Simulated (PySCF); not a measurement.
## Finite-field polarisability of Ti⁺ (titanium, charge +1)

[Ar] 3d2 4s1, high-spin 4F determinant. All numbers are calculated (PySCF 2.14, scalar relativity by spin-free X2C-1e, in aug-cc-pVTZ-DK). Frozen: [Ar]. Energy changes in a uniform field (μhartree):

| axis | F (au) | HF | MP2 | CCSD | CCSD(T) |
| --- | --- | --- | --- | --- | --- |
| x | 0.0018 | -101.517 | -96.695 | -96.708 | -96.686 |
| x | 0.0036 | -406.078 | -386.879 | -387.046 | -386.969 |
| y | 0.0018 | -101.517 | -96.695 | -96.708 | -96.686 |
| y | 0.0036 | -406.078 | -386.879 | -387.046 | -386.969 |
| z | 0.0018 | -101.496 | -96.670 | -96.673 | -96.650 |
| z | 0.0036 | -405.742 | -386.495 | -386.488 | -386.395 |

**Question.** Derive α along x at CCSD(T) from the two fields.

**Answer.** With ΔE = −αF²/2 − γF⁴/24, α = −(16 ΔE(F) − ΔE(2F))/(6F²) = 59.67 bohr³.

**Question.** And the mean polarisability at each level?

**Answer.** HF 62.66, MP2 59.68, CCSD 59.69, CCSD(T) 59.67 bohr³.
